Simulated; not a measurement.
`FB[CH2][GeH3]` + `CCO` → `CC[O][GeH3]` + `CBF`  (ligand exchange at a Ge–C bond)

Isolated molecules relaxed with PBE0-D4/def2-TZVP; ΔE leaves out vibrations. CCSD(T)/CBS adds triple-zeta CCSD(T) − MP2 to the extrapolated MP2 energy (def2 sets, frozen cores). This one scheme is used for every species. DFT in def2-TZVPP. HSE06 is defined as in plane-wave codes. For Ge outer-core shells are correlated without core-valence functions, which leaves a few kJ/mol of doubt a bond. Scalar relativity is left out up to krypton. Each species was taken in one conformer, which may not be the lowest.

`FB[CH2][GeH3]`:

Cartesian coordinates in Å:
```
F 0.264 -1.984 -1.426
B -0.601 -1.224 -0.760
C -0.187 -0.576 0.573
Ge 0.516 1.237 0.206
H -1.667 -1.048 -1.284
H 0.612 -1.113 1.090
H -1.033 -0.421 1.245
H -0.555 2.088 -0.495
H 0.892 1.895 1.543
H 1.760 1.146 -0.691
```

`CCO`:

Z-matrix (Å, degrees):
```
C
C 1 1.513
H 1 1.092 2 110.6
H 1 1.093 2 110.8 3 120.4
H 1 1.095 2 111.1 3 -120.1
O 2 1.413 1 112.9 3 56.8
H 2 1.099 1 110.2 3 -178.8
H 2 1.093 1 110.3 3 -60.9
H 6 0.961 2 108.2 1 58.8
```

`CC[O][GeH3]`:

```xyz
12

C    -1.762   -0.471    0.697
C    -0.335   -0.552    0.214
O     0.093    0.737   -0.169
Ge    1.756    0.919   -0.774
H    -2.412   -0.094   -0.096
H    -2.121   -1.458    1.000
H    -1.838    0.204    1.551
H    -0.266   -1.250   -0.634
H     0.308   -0.952    1.012
H     2.742    0.470    0.323
H     1.898    2.409   -1.098
H     1.935    0.037   -2.026
```

`CBF`:

Cartesian coordinates in Å:
```
C 0.165 0.646 -0.167
B -0.200 -0.814 0.213
F -1.448 -1.249 0.097
H -0.681 1.240 -0.515
H 0.941 0.642 -0.941
H 0.624 1.148 0.693
H 0.600 -1.613 0.620
```

CCSD(T)/CBS gives -23.9 kJ/mol.

Q: Another level gave -31.5 kJ/mol. Which?
A. HSE06/def2-TZVPP
B. r2SCAN0/def2-TZVPP
C. B2PLYP/def2-TZVPP
D. HF/def2-TZVPP

A: C. B2PLYP -31.5, HSE06 -20.9, HF/def2-TZVPP -40.3, r2SCAN0 -25.2 kJ/mol.

Largest T1 diagnostic among the species: 0.012.

In def2-TZVPP, CCSD(T) changes the Hartree–Fock value by +14.3 kJ/mol (the triples alone add +0.8 kJ/mol) and MP2 changes it by +14.1 kJ/mol. At CCSD(T), def2-SVP lies −10.5 kJ/mol from the extrapolated value and def2-TZVPP −2.1 kJ/mol. Leaving LDA and LC-ωPBE aside and taking each functional with its dispersion term where it has one, the values, not all of them listed here, spread over 13.9 kJ/mol, from B97M-V to HSE06-D4.

CCSD(T)/CBS has its own doubt, a few kJ/mol and more with outer-core shells, so smaller differences from it don't rank the levels.

Wall times of runs on species here (7 to 12 atoms): PBE0-D4/def2-TZVPP single point (4 runs), 1.7 to 3.7 s each; LC-wPBE/def2-TZVPP single point (3 runs), 1.9 to 3.4 s each; CCSD(T)/def2-SVP single point (4 runs), 1.3 to 9.5 s each; PBE0-D4/def2-TZVP relaxation (4 runs), 14 to 51 s each; CCSD(T)/def2-TZVPP single point (4 runs), 12 s to 4.1 min each; PBE0-D4/def2-TZVP vibrational analysis (4 runs), 48 s to 2.9 min each. They ran on 2 to 4 threads of various AMD EPYC and Arm Neoverse processors (where recorded). Some hosts were shared with other jobs. The program was a development build.
